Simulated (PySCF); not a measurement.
# Worked example: chemical shift, span and skew from a shielding tensor

B(H)(F)2(HOMe) (CH5BF2O), SMILES CO.FBF (of its parts, which are bonded in the computed structure), neutral, multiplicity 1. Atoms are numbered in the order given.

```xyz
10

B      0.6537    -0.5143     0.4805
H      1.8062    -0.8383     0.2774
F      0.4400     0.4648     1.4060
F     -0.3047    -1.4724     0.4529
C     -0.9866     0.9343    -1.1183
O      0.3195     0.3367    -1.0172
H     -1.1210     1.7088    -0.3494
H     -1.7001     0.1207    -0.9466
H     -1.1223     1.3481    -2.1273
H      1.0142     1.0013    -1.1396
```
Charge 0, spin multiplicity 1.

Geometry optimised at B3LYP-D3(BJ)/def2-SVP.

GIAO shieldings from PBE/pcSseg-1 (PySCF), non-relativistic, no solvent. The symmetric part of the tensor of C5 has the principal values 99.7, 109.4, 180.2 ppm. The same nucleus in TMS has σ = 182.0 ppm at this level (PySCF, at its B3LYP-D3(BJ)/def2-TZVP geometry).

Problem. Work out the isotropic shielding, the ¹³C shift against TMS, the span and the skew.

Solution. 
σ(iso) = (σ11 + σ22 + σ33)/3 = 129.8 ppm. δ = σ(ref) − σ(iso) = 182.0 − (129.8) = 52.2 ppm.
Span Ω = σ33 − σ11 = 80.5 ppm. Skew κ = 3(σ(iso) − σ22)/Ω = 0.76. Tumbling in solution averages the tensor to δ; in a static solid the shielding alone would spread this spin-1/2 line over Ω.
